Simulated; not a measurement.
The numbers below are computed, except where a source is named.
Isoelectronic series with 30 electrons, all held in the configuration [Ar] 3d10 4s2, which need not be the ground one along the series. Code: a radial shooting solver on a logarithmic mesh with Libxc functionals. Model: scalar-relativistic Kohn-Sham, PBE, spin-unpolarised, spherical densities, finite nucleus; Fermi nuclear charge, rms radius of each element as measured or else 0.836 A^(1/3) + 0.57 fm. Total energies (hartree) and mean radii <r> (bohr):

ion    E (hartree)      4s       3d      3p       3s
Lu41+  -13479.9788  0.4170   0.1871  0.2077   0.2090
Ta43+  -14371.7857  0.4005   0.1804  0.2003   0.2013
Re45+  -15297.4349  0.3850   0.1741  0.1934   0.1940
Ir47+  -16257.6905  0.3705   0.1682  0.1869   0.1871
Au49+  -17253.3736  0.3570   0.1627  0.1808   0.1806
Tl51+  -18285.3492  0.3442   0.1576  0.1750   0.1744
Bi53+  -19354.5491  0.3322   0.1527  0.1696   0.1685
At55+  -20462.0534  0.3208   0.1482  0.1644   0.1629
Fr57+  -21608.5415  0.3100   0.1439  0.1595   0.1576
Ac59+  -22796.0196  0.2998   0.1398  0.1549   0.1525
Pa61+  -24025.1575  0.2901   0.1359  0.1504   0.1476
Np63+  -25297.4309  0.2808   0.1322  0.1462   0.1429
Am65+  -26613.7124  0.2720   0.1288  0.1422   0.1384
Bk67+  -27977.8111  0.2635   0.1254  0.1384   0.1341
Es69+  -29389.3394  0.2554   0.1223  0.1347   0.1299
Md71+  -30850.9293  0.2476   0.1193  0.1312   0.1259
Lr73+  -32364.6204  0.2401   0.1164  0.1279   0.1220
Db75+  -33933.4875  0.2329   0.1136  0.1247   0.1182
Bh77+  -35559.7554  0.2259   0.1110  0.1216   0.1146
Mt79+  -37245.6224  0.2192   0.1085  0.1186   0.1110
Rg81+  -38995.1149  0.2127   0.1060  0.1157   0.1076
Mc85+  -42699.3108  0.2003   0.1015  0.1103   0.1009
Ts87+  -44662.2188  0.1943  0.09933  0.1078  0.09773

Time and hardware: 23 timed runs behind this took 0.1 to 0.12 s of wall time each (median 0.11 s), on one thread (processor not recorded).
